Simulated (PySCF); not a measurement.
A survey of ³¹P NMR shifts

One computed conformer, equivalent nuclei averaged, no solvent, no relativistic terms. σ from GIAO-PBE0/pcSseg-1; GFN2-xTB structure; PySCF 2.14.0 with density-fitted response routines.

Shieldings were converted by a linear fit to measured shifts: ³¹P (scatter 18.1 ppm rms vs H3PO4, solution or neat liquid). Occasional misses reach two or three times the rms, and more in compound classes unlike the fitted ones.

Q: Give the ³¹P shifts of `CP(C)/C=C/[P@H](=S)CO`, `CN(C)/P=P/CCP`.

A: 
```json
{"compound": "[CH3:1][P:2]([CH3:3])/[CH:4]=[CH:5]/[P@H:6](=[S:7])[CH2:8][OH:9]", "environment": "P6: phosphorus bonded to 2 C, S, H", "δ (ppm)": "18.2"}
{"compound": "[CH3:1][P:2]([CH3:3])/[CH:4]=[CH:5]/[P@H:6](=[S:7])[CH2:8][OH:9]", "environment": "P2: phosphorus bonded to 3 C", "δ (ppm)": "-41.6"}
{"compound": "[CH3:1][N:2]([CH3:3])/[P:4]=[P:5]/[CH2:6][CH2:7][PH2:8]", "environment": "P4: phosphorus bonded to N, P", "δ (ppm)": "437.4"}
{"compound": "[CH3:1][N:2]([CH3:3])/[P:4]=[P:5]/[CH2:6][CH2:7][PH2:8]", "environment": "P5: phosphorus bonded to C, P", "δ (ppm)": "307.7"}
{"compound": "[CH3:1][N:2]([CH3:3])/[P:4]=[P:5]/[CH2:6][CH2:7][PH2:8]", "environment": "P8: phosphorus bonded to C, 2 H", "δ (ppm)": "-109.4"}
```

Q: Order these by ³¹P shift, lowest first.
A. C=CP
B. COC1=C(C)[P@@H](=O)C=C1[SiH3]
C. COc1nc(SC)ccp1

A: A (-118.1 ppm, phosphorus bonded to C, 2 H), B (10.8 ppm, phosphorus bonded to 2 C, O, H, in a 5-membered ring), C (101.3 ppm, phosphorus bonded to 2 C, in a 6-membered ring).

Run times: 5 timed runs behind this (PBE0/pcSseg-1 NMR shielding; inputs of 8 to 21 atoms) took 3.9 s to 3.1 min of wall time each (median 1.8 min), on one thread of Arm Neoverse V1 (where recorded). Some hosts were shared, so the times are rough.
